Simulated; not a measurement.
Reaction (ligand exchange at a B–N bond): `BN([SiH3])[SiH2]C` + `C[SiH](F)P` → `BP[SiH](C)F` + `C[SiH2]N[SiH3]`

Computed with an electronic-structure code on PBE0-D4/def2-TZVP structures; ΔE is electronic, products minus reactants. CBS: MP2 limit from def2 TZ/QZ plus the TZ coupled-cluster correction, frozen cores. DFT in def2-TZVPP. One conformer a species, not always the lowest.

`BN([SiH3])[SiH2]C`:

Cartesian coordinates in Å:
```
B -1.837 -0.326 -0.073
N -0.596 0.041 0.479
Si -0.153 -0.352 2.125
Si 0.537 0.916 -0.547
C 1.230 -0.184 -1.877
H -2.087 -0.021 -1.209
H -2.637 -0.938 0.577
H -0.005 0.888 2.932
H -1.203 -1.217 2.711
H 1.154 -1.061 2.132
H -0.150 2.092 -1.139
H 1.626 1.397 0.349
H 1.749 -1.041 -1.440
H 0.431 -0.558 -2.521
H 1.941 0.365 -2.499
```

`C[SiH](F)P`:

```xyz
10

C     0.884   -0.987    0.226
Si   -0.256    0.063   -0.796
F     0.603    0.706   -1.991
P    -1.246    1.761    0.299
H     0.330   -1.467    1.038
H     1.339   -1.769   -0.388
H     1.681   -0.385    0.666
H    -1.331   -0.758   -1.413
H    -1.868    0.853    1.201
H    -0.135    1.983    1.158
```

`BP[SiH](C)F`:

```xyz
12

B     2.303    0.546    0.122
P     0.754    1.538   -0.019
Si   -0.854    0.180    0.710
C    -1.387   -1.095   -0.526
F    -2.142    1.063    1.079
H     2.502   -0.054    1.136
H     3.139    0.604   -0.726
H     0.508    1.709   -1.399
H    -0.337   -0.411    1.968
H    -2.220   -1.683   -0.133
H    -0.558   -1.770   -0.751
H    -1.708   -0.625   -1.459
```

`C[SiH2]N[SiH3]`:

Z-matrix (Å, degrees):
```
C
Si 1 1.865
H 1 1.094 2 110.6
H 1 1.093 2 110.9 3 120.2
H 1 1.093 2 111.0 3 -119.6
N 2 1.730 1 112.8 3 179.6
H 2 1.491 1 108.4 3 57.3
H 2 1.487 1 110.4 3 -61.8
Si 6 1.724 2 128.4 1 114.8
H 6 1.011 2 115.9 1 -70.0
H 9 1.489 6 109.9 2 -142.1
H 9 1.491 6 113.5 2 97.9
H 9 1.485 6 108.1 2 -22.2
```

Q: Is it downhill or uphill in electronic energy at CCSD(T)/CBS, and by how much? (An estimate is asked.)

A: Computed: Uphill: ΔE = +19.9 kcal/mol.

Q: What do these levels give: BLYP-D4, r2SCAN-D4, PBE0-D4, BHLYP-D4, CAM-B3LYP, CCSD/def2-SVP? (Estimate.)

A: The calculation gave: BLYP-D4 20.1, r2SCAN-D4 18.4, PBE0-D4 18.6, BHLYP-D4 20.8, CAM-B3LYP 20.3, CCSD/def2-SVP 23.4 kcal/mol.

Largest T1 diagnostic among the species: 0.015.

Leaving LDA and LC-ωPBE aside and taking each functional with its dispersion term where it has one, the values, not all of them listed here, spread over 3.0 kcal/mol, from B97M-V to ωB97M-V. LDA lies +1.8 kcal/mol from PBE without D4. At CCSD(T), def2-SVP lies +3.5 kcal/mol from the extrapolated value and def2-TZVPP +0.7 kcal/mol. The D4 term adds +1.0 kcal/mol with B3LYP and +0.5 kcal/mol with PBE0; it sums over pairs of atoms, weighted by their polarisabilities, and B3LYP, whose exchange is more repulsive, gets the larger term.

B3LYP here is the variant with VWN-RPA as its local correlation; programs differ in this.

Wall times of runs on species here (10 to 15 atoms): BLYP-D4/def2-TZVPP single point (4 runs), 1.4 to 3.1 s each on 2 to 4 threads, plus one NVIDIA H100 GPU for one of the runs; LC-wPBE/def2-TZVPP single point (3 runs), 3 to 4.3 s each on 2 to 4 threads, plus one NVIDIA H100 GPU for one of the runs; wB97M-V/def2-TZVPP single point (4 runs), 4 to 18 s each on 2 to 4 threads, plus one NVIDIA H100 GPU for one of the runs; PBE0-D4/def2-TZVP vibrational analysis (4 runs), 90 s to 2.9 min each on 2 to 4 threads, plus one NVIDIA H100 GPU for one of the runs. They ran on various AMD EPYC, Arm Neoverse and Intel Xeon processors. The hosts and some GPUs were shared with other jobs. The program was a development build.
